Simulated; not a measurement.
The numbers below are computed, except where a source is named.
Kinetic energies: the exact non-interacting value of the Kohn-Sham orbitals and orbital-free approximations, as 100 (|E| - |E exact|)/|E exact|, negative where the magnitude is too small. Species: Cd+ [Kr] 4d10 5s1; Ac+ [Rn] 7s2. Level of theory: non-relativistic Kohn-Sham, PBE, spin-polarised, spherical densities, point nucleus (a radial shooting solver on a logarithmic mesh with Libxc functionals). Every spin shell is full or empty, so the densities are truly spherical. Functionals are evaluated on that one density, not self-consistently.

functional           Cd+      Ac+
exact (hartree)  5464.50  23720.9
Thomas-Fermi       -5.35    -4.45
von Weizsacker    -57.88   -65.85
TF + vW           +36.77   +29.71
LC94               +0.08    +0.04
Thakkar            -0.55    -0.79
PG1               +15.33   +11.91
DePristo-Kress     -0.08    -0.19
Ernzerhof          -0.38    -0.45

Cost: of two timed runs behind this, the shorter took 0.31 s of wall time and the longer 0.44 s, on one thread (processor not recorded).
